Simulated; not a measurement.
Species: the astatine ion At3+. Configuration: [Hg] 6p2. Method: scalar-relativistic Kohn-Sham, LDA (Slater exchange, Perdew-Wang correlation), spin-polarised, spherical densities, finite nucleus; open shells are filled with parallel spins first (spin-orbit coupling, left out, can overturn this in heavy ions); Fermi nuclear charge, rms radius 5.5391 fm; computed with a radial shooting solver on a logarithmic mesh with Libxc functionals.

Normalised radial functions P(r) = r R(r), r in bohr:

```
   r/bohr * 6p up (the largest magnitude, 0.778, reaches the edge; | marks zero)
 0.002271                             *
 0.003053                             *
 0.004105                             *
 0.005564                             |*
  0.00748                             |*
  0.01006                             | *
  0.01363                             | *
  0.01832                             |  *
  0.02464                             |   *
  0.03339                             |    *
  0.04489                             |   *
  0.06036                             |*
  0.08115                          *  |
     0.11                       *     |
   0.1479                        *    |
   0.1988                             |*
   0.2694                             |       *
   0.3622                             |      *
    0.487                         *   |
     0.66               *             |
   0.8874                    *        |
    1.193                             |      *
    1.604                             |                      *
    2.174                             |                          *
    2.923                             |                  *
    3.929                             |       *
    5.325                             | *
     7.16                             *
```

6p up: eigenvalue -33.297 eV, 4 radial nodes at r = 0.0661, 0.189, 0.444, 1.06 bohr, <r> = 2.25 bohr, 90 % of the charge inside 3.21 bohr.

The run behind this took 2 s (wall time) on one thread (processor not recorded).
